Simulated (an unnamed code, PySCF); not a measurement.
Stretching the Si1–H2 bond in H4Si2 (SMILES [SiH][SiH3]) (multiplicity 1 held, fragments rigid). Energies count from the point at 1.524 Å.
Geometry at that point (charge 0, multiplicity 1):
```xyz
6

Si    -0.003     1.037     0.826
H     -0.444     1.862    -0.377
Si     0.029    -0.891    -0.598
H      0.979    -0.661    -1.721
H     -1.326    -1.100    -1.178
H      0.429    -2.147     0.084
```

R- and RO- levels are restricted; in cc, def2 and unpolarised 6-31G sets they are followed outwards from rest. Unrestricted levels (U-) break spin symmetry where that is lower. Active spaces are followed from a long bond inwards. Levels need not reach the same state.

Correlated levels freeze the cores. Rows in 6-31G* carry no dispersion term and start afresh at each structure (6-31G* with six Cartesian d functions).

Codes used: the unnamed code with Gaussian orbitals; PySCF for 6-31G* rows. Each number belongs to the level named beside it.

```
level                    energy at R = 4.876 Å (kJ/mol)
-----------------------  ------------------------------
R-HF/6-31G*                                       645.8
R-PBE/cc-pV(T+d)Z                                 418.7
U-PBE/cc-pV(T+d)Z                                 313.5
U-r2SCAN/cc-pV(T+d)Z                              319.7
R-wB97X-V/cc-pV(T+d)Z                        (withheld)
U-MP2/cc-pV(T+d)Z                                 309.5
R-CCSD/cc-pV(T+d)Z                                370.4
U-CCSD/cc-pV(T+d)Z                                320.8
CASSCF(2,2)/cc-pV(T+d)Z                      (withheld)
```

At this distance R-CCSD ends too high (370.4 kJ/mol, against 320.8 for U-CCSD), which is a failure of coupled cluster on a closed-shell reference and not the bond's true energy.

Task: What belongs in the gaps?

Result: 
- R-wB97X-V/cc-pV(T+d)Z, energy at R = 4.876 Å (kJ/mol): 580.3
- CASSCF(2,2)/cc-pV(T+d)Z, energy at R = 4.876 Å (kJ/mol): 286.7

Doubts at one or more of the structures used: a restricted determinant that unrestricted orbitals would lower (R-HF/6-31G*, R-PBE/cc-pV(T+d)Z, R-wB97X-V/cc-pV(T+d)Z, R-CCSD/cc-pV(T+d)Z); a spin-contaminated determinant (U-PBE/cc-pV(T+d)Z, U-r2SCAN/cc-pV(T+d)Z, U-MP2/cc-pV(T+d)Z, U-CCSD/cc-pV(T+d)Z); other coupled-cluster roots lie near (R-CCSD/cc-pV(T+d)Z); T1 above 0.05 (R-CCSD/cc-pV(T+d)Z, U-CCSD/cc-pV(T+d)Z).
